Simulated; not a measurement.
Reactions of C2H6F2O2Sn (`C[O][Sn]([F])([F])[O]C`).

Calculated with an electronic-structure code (gas phase, PBE0-D4/def2-TZVP geometries, no zero-point term in ΔE). CCSD(T)/CBS adds triple-zeta CCSD(T) − MP2 to the extrapolated MP2 energy (def2 sets, frozen cores). This one scheme is used for every species. Functionals use def2-TZVPP. Elements past krypton have def2 core potentials. For Au, Ga, Ge, In, Sn, Y outer-core shells are correlated without core-valence functions, which leaves a few kJ/mol of doubt a bond. Scalar relativity is left out up to krypton. One conformer a species, not always the lowest.

| reaction | PBE-D4 (kJ/mol) |
| --- | --- |
| `C[O][Sn]([F])([F])[O]C` + `[OH][Ga]([OH])[OH]` → `C[O][Sn]([OH])([F])[F]` + `C[O][Ga]([OH])[OH]` | 1 |
| `C[O][Sn]([F])([F])[O]C` + `c1ccccc1` → `C[O][Sn]([F])([F])[c]1ccccc1` + CH₃OH | 6 |
| `C[O][Sn]([F])([F])[O]C` + `C[O][Y]([CH3])[F]` → `C[O][Sn]([F])([F])[F]` + `C[O][Y]([CH3])[O]C` | 30 |
| `C[O][Sn]([F])([F])[O]C` + NH₃ → `C[O][Sn]([NH2])([F])[F]` + CH₃OH | 5 |
| `C[O][Sn]([F])([F])[O]C` + H₂ → `C[O][SnH]([F])[O]C` + H–F | 22 |
| `C[O][Sn]([F])([F])[O]C` + `[F][Au]` → `C[O][Sn]([F])([F])[F]` + `C[O][Au]` | -44 |
| `C[O][Sn]([F])([F])[O]C` + `N=C(N)O` → `C[O][Sn]([NH2])([F])[F]` + `COC(=N)O` | -1 |
| `C[O][Sn]([F])([F])[O]C` + `[Cl][In]([Cl])[GeH3]` → `C[O][Sn]([F])([F])[GeH3]` + `C[O][In]([Cl])[Cl]` | -5 |
| `C[O][Sn]([F])([F])[O]C` + `C[Si](C)(C)C` → `C[O][Sn]([F])([CH2][Si](C)(C)C)[O]C` + H–F | 18 |
| `C[O][Sn]([F])([F])[O]C` + GeH₄ → `C[O][Sn]([F])([F])[GeH3]` + CH₃OH | -66 |

Give the CCSD(T)/CBS values in the same order. (An estimate is asked.)

Computed: 2, 9, 30, 7, 19, -34, -1, -2, 11, -54 kJ/mol.

Largest T1 diagnostic: 0.033, for `C[O][Au]`, so its coupled-cluster energy is less sure.

Wall times of runs on species here (2 to 28 atoms): PBE-D4/def2-TZVPP single point (25 runs), 0.1 to 7.5 s each on 2 to 11 threads, plus one NVIDIA H100 GPU for 7 of the runs; PBE0-D4/def2-TZVP vibrational analysis (18 runs), 0.15 s to 2.6 min each on 2 to 4 threads, plus one NVIDIA H100 GPU for 4 of the runs. They ran on various AMD EPYC and Arm Neoverse processors (where recorded). Some hosts and some GPUs were shared, and the program was a development build.
